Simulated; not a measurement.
Fractional charge and spin in the 7s shell of seaborgium: the spin-up occupation runs from 0 to 1 and the spin-down occupation from 0 to 1; the fullest corner is Sg, [Rn] 5f14 6d(up 2, down 2) 7s(up 1, down 1). All-electron calculation, scalar-relativistic Kohn-Sham, r2SCAN, spin-polarised, spherical densities, finite nucleus; meta-GGA in the generalised Kohn-Sham scheme; Fermi nuclear charge, rms radius of each element as measured or else 0.836 A^(1/3) + 0.57 fm. Program: a radial shooting solver on a logarithmic mesh with Libxc functionals. Energy (eV) minus the two flat planes that join the four corners (they meet along the diagonal where the two added fractions sum to one electron); zero is where a piecewise linear energy would lie.

\begin{tabular}{lrrr}
down \ up & 0 & 0.5 & 1 \\ \hline
0 & 0.000 & -0.794 & 0.000 \\
0.5 & -0.794 & 0.344 & -0.722 \\
1 & 0.000 & -0.722 & 0.000 \\
\end{tabular}

Corners above the fullest one (they belong to Sg+ and the next ion): (up 1, down 0) 9.874 eV, (up 0, down 1) 9.874 eV, (up 0, down 0) 27.173 eV. With half an added electron in each spin the energy lies 0.344 eV from the planes, and with half an added electron in spin up alone -0.794 eV. The planes are only a guide here: the flat-plane condition holds for ground states with one frontier orbital, while this shell lies below other occupied shells, so the corners above the fullest one are inner-hole states and not the ground states of those ions.

Time and hardware: 6 timed runs behind this took 0.25 to 2.9 s of wall time each (median 0.26 s), on one thread (processor not recorded).
